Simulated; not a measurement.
No, 102 electrons, occupied as [Rn] 5f14 7s2 (the NIST ground configuration).

All-electron calculation, non-relativistic Kohn-Sham, exchange-only B88, spin-polarised, spherical densities, point nucleus; relativity is left out, which matters for an element this heavy. Program: a radial shooting solver on a logarithmic mesh with Libxc functionals.

Energy parts (Ry):
| part | energy |
|---|---|
| total | -65579.8472 |
| kinetic | 65579.8472 |
| electron-nucleus | -155701.0248 |
| Hartree | 25565.6350 |
| exchange | -1024.3047 |

Orbitals (lengths in bohr, moments of r in powers of bohr; <r^-3> diverges for s and p1/2; r(max) is where P^2 peaks):
| orbital | occ. | eigenvalue (Ry) | <r^-3> | r(max) | <r> | <1/r> |
|---|---|---|---|---|---|---|
| 1s | 2 | -9148.078 | - | 0.009840 | 0.01481 | 101.4 |
| 2s | 2 | -1619.388 | - | 0.05309 | 0.06176 | 24.16 |
| 2p | 6 | -1572.332 | 38850 | 0.04103 | 0.05201 | 24.22 |
| 3s | 2 | -421.2333 | - | 0.1426 | 0.1525 | 9.603 |
| 3p | 6 | -397.6577 | 8994 | 0.1333 | 0.1443 | 9.575 |
| 3d | 10 | -353.5763 | 1656 | 0.1034 | 0.1245 | 9.540 |
| 4s | 2 | -111.2398 | - | 0.3068 | 0.3196 | 4.441 |
| 4p | 6 | -99.94706 | 2443 | 0.3026 | 0.3174 | 4.371 |
| 4d | 10 | -78.77329 | 419.2 | 0.2887 | 0.3101 | 4.236 |
| 4f | 14 | -49.10211 | 114.3 | 0.2400 | 0.2905 | 4.036 |
| 5s | 2 | -23.93328 | - | 0.6139 | 0.6426 | 2.125 |
| 5p | 6 | -19.27360 | 632.1 | 0.6275 | 0.6641 | 2.037 |
| 5d | 10 | -10.96522 | 92.86 | 0.6598 | 0.7213 | 1.839 |
| 6s | 2 | -2.89134 | - | 1.331 | 1.489 | 0.8635 |
| 6p | 6 | -1.65592 | 83.38 | 1.464 | 1.697 | 0.7522 |
| 5f | 14 | -1.07240 | 14.66 | 0.7563 | 0.9731 | 1.363 |
| 7s | 2 | -0.20571 | - | 3.907 | 4.663 | 0.2649 |

The highest occupied level is 7s at -2.799 eV. Summed over all electrons, <r^2> = 103.8 bohr^2, which gives a Langevin (diamagnetic) susceptibility term of -82.2 x 10^-6 cm^3/mol. Virial ratio -V/T = 2.00000. The electron density at the nucleus is 7.687e+05 e/bohr^3.

Timing: the calculation behind this needed 0.48 s (wall time) on one thread (processor not recorded).
